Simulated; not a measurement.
Reactions of C3H9AlS, SMILES `CSC[CH2][AlH2]`.

Isolated molecules relaxed with PBE0-D4/def2-TZVP; ΔE leaves out vibrations. CCSD(T)/CBS is the MP2 limit (def2-TZVPP, def2-QZVPP) plus CCSD(T) − MP2 in def2-TZVPP, frozen cores. This one scheme is used for every species. DFT in def2-TZVPP. For Br outer-core shells are correlated without core-valence functions, which leaves a few kJ/mol of doubt a bond. Scalar relativity is left out up to krypton. One conformer a species, not always the lowest. Close contacts that the SMILES don't draw, and that count in the energies: Al···S 2.49 Å in `CSC[CH2][AlH2]`; Al···N 2.27 Å in `BNC[CH2][AlH2]`.

```csv
reaction,PBE0-D4 (eV),HF/CBS(def2) (eV)
`CSC[CH2][AlH2]` + `N[SiH](N)[SiH3]` → `N[Si](N)([AlH2])[SiH3]` + `CCSC`,0.43,0.37
`CSC[CH2][AlH2]` + HBr → `[AlH2][CH2]CBr` + CH₃SH,0.58,0.23
`CSC[CH2][AlH2]` + `BN` → `BNC[CH2][AlH2]` + CH₃SH,0.53,0.36
`CSC[CH2][AlH2]` + `BO` → `BO[CH2][AlH2]` + `CSC`,1.15,0.79
`CSC[CH2][AlH2]` + `CC` → `CCCCSC` + `[AlH3]`,0.86,0.57
`CSC[CH2][AlH2]` + `C=N` → `C=[N][AlH2]` + `CCSC`,-0.43,-0.80
`CSC[CH2][AlH2]` + H₂ → `CCSC` + `[AlH3]`,0.23,-0.32
```

(1) Give the CCSD(T)/CBS values in the same order. (Best estimate.)

Largest T1 diagnostic: 0.015, for `C=[N][AlH2]`.

Results:

(1) The program gave: 0.47, 0.51, 0.49, 1.12, 0.77, -0.49, 0.17 eV.

Wall times of runs on species here: MP2/def2-QZVPP single point (10 runs), 4.8 to 44 s each. They ran on 2 to 4 threads of various AMD EPYC, Arm Neoverse and Intel Xeon processors (where recorded), plus one NVIDIA H100 GPU for one of the runs. Some shared hosts and GPUs; development build.
